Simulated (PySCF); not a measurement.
An unknown is described by computed data only.

Formula: C6H13P.

- UV, first state: lowest singlet excitation: 4.77 eV (260 nm, f = 0.007) [TDDFT CAM-B3LYP/def2-SVPD]
- 1H NMR: chemical shifts (computed TMS as zero) by class: 6.08 (1 H), 2.80 (3 H), 1.34 (9 H) ppm [GIAO PBE0/pcSseg-1]
- Triplet: lowest triplet excitation (Tamm–Dancoff): 2.73 eV [TDA CAM-B3LYP/def2-SVPD]
- UV, strongest line: among the 8 lowest singlet transitions: S2 at 5.26 eV (236 nm, f = 0.262) [TDDFT CAM-B3LYP/def2-SVPD]
- Rotational structure: rotational constants A, B, C: 2.754, 1.739, 1.401 GHz [GFN2-xTB]
- 13C NMR: chemical shifts (computed TMS as zero) by class: 248.5 (1 C), 44.1 (1 C), 35.7 (1 C), 33.1 (3 C) ppm [GIAO PBE0/pcSseg-1]

Gas-phase values; electronic properties from PySCF, density fitting. Levels stand in brackets. Geometry: GFN2-xTB; no solvent, vibrations or thermal averaging. NMR values are class means; diastereotopic atoms form classes of their own.

Question: Propose a structure and show how it fits.

Answer: Numbering: `[H]/[P:3]=[C:2](\[CH3:1])[C:4]([CH3:5])([CH3:6])[CH3:7]`. 6 carbons fall into 4 classes; from least to most shielded: carbon bonded to 2 C and P [C2] (248.5 ppm), quaternary sp3 carbon [C4] (44.1 ppm), methyl carbon [C1] (35.7 ppm), methyl carbon [C5/C6/C7] (33.1 ppm, 3 C, up to 5.6 ppm apart in this geometry). Hydrogen classes from least to most shielded: 1 H on a phosphorus bonded to C and H, P3 (6.08 ppm), 3 H on a methyl carbon, C1 (2.80 ppm), 9 H on 3 methyl carbons, C5/C6/C7 (1.34 ppm, a mean of values up to 1.3 ppm apart in this geometry). The optimised geometry has point group C1 and is an asymmetric top. Structure: `[H]/P=C(\C)C(C)(C)C`. Computed isomers that give other values at the same levels: `C=CPC(C)(C)C` (13C chemical shifts (computed TMS as zero) by class: 144.4 (1 C), 132.0 (1 C), 32.7 (1 C), 32.1 (3 C) ppm); `CCCP1CCC1` (13C chemical shifts (computed TMS as zero) by class: 38.2 (1 C), 26.4 (1 C), 24.1 (1 C), 21.0 (2 C), 19.5 (1 C) ppm); `CC=P1(CC)CC1` (13C chemical shifts (computed TMS as zero) by class: 32.1 (1 C), 29.5 (1 C), 17.2 (1 C), 16.7 (2 C), 11.6 (1 C) ppm). The assignments are read from this structure; whether some other isomer fits the data as well wasn't checked.

The values belong to the conformer `[H]/[P:3]=[C:2](\[CH3:1])[C:4]([CH3:5])([CH3:6])[CH3:7]`: C1–C2–C4–C5 -76°.

Wall-clock times with 20 atoms in the input: PBE0/pcSseg-1 NMR shielding (4 runs), 28 to 90 s each; TDDFT CAM-B3LYP/def2-SVPD, 2 min. They ran on one thread of Arm Neoverse V1 or Arm Neoverse V2 (where recorded). This isn't a like-for-like benchmark. Some hosts were shared with other jobs.
